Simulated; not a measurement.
The numbers below are computed, except where a source is named.
Kinetic energies: the exact non-interacting value of the Kohn-Sham orbitals and orbital-free approximations, in hartree. Species: Bi [Hg] 6p3; N [He] 2s2 2p3; Fe3+ [Ar] 3d5; Cm+ [Rn] 5f7 7s2. Level of theory: non-relativistic Kohn-Sham, exchange-only B88, spin-polarised, spherical densities, point nucleus (a radial shooting solver on a logarithmic mesh with Libxc functionals). Every spin shell is full or empty, so the densities are truly spherical. Functionals are evaluated on that one density, not self-consistently.

exact: Bi 20095.7; N 54.4009; Fe3+ 1260.63; Cm+ 28392.7
Thomas-Fermi: Bi 19181; N 49.404; Fe3+ 1178.1; Cm+ 27161
von Weizsacker: Bi 7025.5; N 44.047; Fe3+ 657.56; Cm+ 9452.4
TF + vW: Bi 26206; N 93.451; Fe3+ 1835.6; Cm+ 36613
TF + vW/9: Bi 19961; N 54.298; Fe3+ 1251.1; Cm+ 28211
LC94: Bi 20102; N 54.456; Fe3+ 1260.6; Cm+ 28405
APBEK: Bi 20107; N 54.500; Fe3+ 1261.8; Cm+ 28410
Perdew 92: Bi 19963; N 54.308; Fe3+ 1251.3; Cm+ 28213
Thakkar: Bi 19939; N 54.504; Fe3+ 1255.7; Cm+ 28161
Pearson: Bi 19931; N 52.666; Fe3+ 1244.1; Cm+ 28173
LKT: Bi 23250; N 78.823; Fe3+ 1577.7; Cm+ 32615
DePristo-Kress: Bi 20057; N 53.995; Fe3+ 1259.6; Cm+ 28339

Cost: 4 timed runs behind this took 0.15 to 0.49 s of wall time each, on one thread (processor not recorded).
